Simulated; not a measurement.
C$_{3}$H$_{6}$GeO (`CC#C[O][GeH3]`) at its PBE0-D4/def2-TZVP geometry, where that method's forces vanish. Total charge 0; spin multiplicity 1.

```xyz
11

C    -1.5262   -1.5043    1.3299
C    -0.9525   -0.4224    0.5473
C    -0.4977    0.4826   -0.1001
O    -0.0244    1.4669   -0.7971
Ge    1.7154    1.3558   -1.3100
H    -2.4607   -1.8609    0.8881
H    -0.8432   -2.3561    1.3864
H    -1.7424   -1.1862    2.3535
H     1.8514    0.0955   -2.1716
H     1.9227    2.6520   -2.0944
H     2.5577    1.2772   -0.0320
```

Task: What forces (eV/Å) does PBE-D4/def2-TZVPP give on these atoms? (Estimate.)

Result: The calculation gave: 
```
C1   0.049  0.121 -0.080
C2  -0.424 -0.848  0.604
C3   0.299  0.525 -0.387
O4  -0.303  0.487 -0.168
Ge5  0.376 -0.012 -0.117
H6  -0.205 -0.099 -0.074
H7   0.130 -0.195  0.026
H8  -0.057  0.040  0.230
H9   0.017 -0.150 -0.097
H10  0.019  0.146 -0.087
H11  0.098 -0.014  0.150
```

Wall-clock times of runs on this molecule (11 atoms): PBE-D4/def2-TZVPP single point, 2.6 s; PBE0-D4/def2-TZVPP single point, 3.3 s; PBE0-D4/def2-TZVP relaxation, 26 s. They ran on 4 threads of Arm Neoverse V1. The hosts were shared, so the times are rough. The program was a development build.
